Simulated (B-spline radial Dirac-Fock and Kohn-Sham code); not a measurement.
## Electron momentum distribution of U⁸⁷⁺: Compton profiles

System: uranium as U⁸⁷⁺, 1s2 2s2 2p1.

Model: the impulse approximation on Dirac-Fock densities. Program: a B-spline atomic structure program. pz is in atomic units of momentum; subshell profiles are per electron, for a selection of subshells; open shells are spread over both j values by their weights.

```tsv
pz	J total	J 1s1/2	J 2s1/2	J 2p1/2	J 2p3/2
0	0.07954	0.00739	0.0255	0.0123	0.0144
1.2	0.07934	0.00739	0.0254	0.0123	0.0144
1.7	0.07913	0.00739	0.0253	0.0123	0.0144
2.3	0.07879	0.00738	0.0252	0.0123	0.0144
3.1	0.07818	0.00737	0.0249	0.0123	0.0144
4.3	0.07695	0.00736	0.0243	0.0123	0.0144
5.9	0.07476	0.00732	0.0232	0.0122	0.0144
8.1	0.07086	0.00726	0.0214	0.0122	0.0143
11	0.06456	0.00716	0.0184	0.0121	0.0141
15	0.05479	0.00696	0.0140	0.0117	0.0134
21	0.04067	0.00659	0.00816	0.0105	0.0115
28	0.02813	0.00605	0.00370	0.00861	0.00865
39	0.01720	0.00509	0.00107	0.00542	0.00463
```

J(0) = 0.07954. The 2s1/2 subshell gives the largest part, 64 %.

Mean momentum ⟨p⟩ by subshell (a.u.): 1s1/2 112, 2s1/2 41.3, 2p1/2 53.2, 2p3/2 43.2.

Values without a named source are computed, but for edge energies of neutral atoms, which are taken from tables.
